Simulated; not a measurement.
Coulomb parameter of the 3d shell of neutral scandium in the model configuration [Ar] 3d2 4s1, as a second difference U = [E(n + 0.25) + E(n - 0.25) - 2 E(n)] / (0.25)^2 with all orbitals relaxed. "Bare": the charge of the atom changes with n. "Screened": the 4s shell takes up the change at fixed total charge, which measures U(3d,3d) + U(4s,4s) - 2 U(3d,4s). Method: Dirac Kohn-Sham, PBE, spin-unpolarised, spherical densities, finite nucleus; open shells are shared between the two j in proportion to 2j + 1; Fermi nuclear charge, rms radius 3.5459 fm; computed with a radial shooting solver on a logarithmic mesh with Libxc functionals. Estimate both.

Answer. U(bare) = 5.738 eV, U(screened by 4s) = 0.711 eV. The step up makes a negative ion, whose loosely bound charge lowers the bare value.

Time and hardware: 5 timed runs behind this took 0.1 to 0.15 s of wall time each (median 0.11 s), on one thread (processor not recorded).
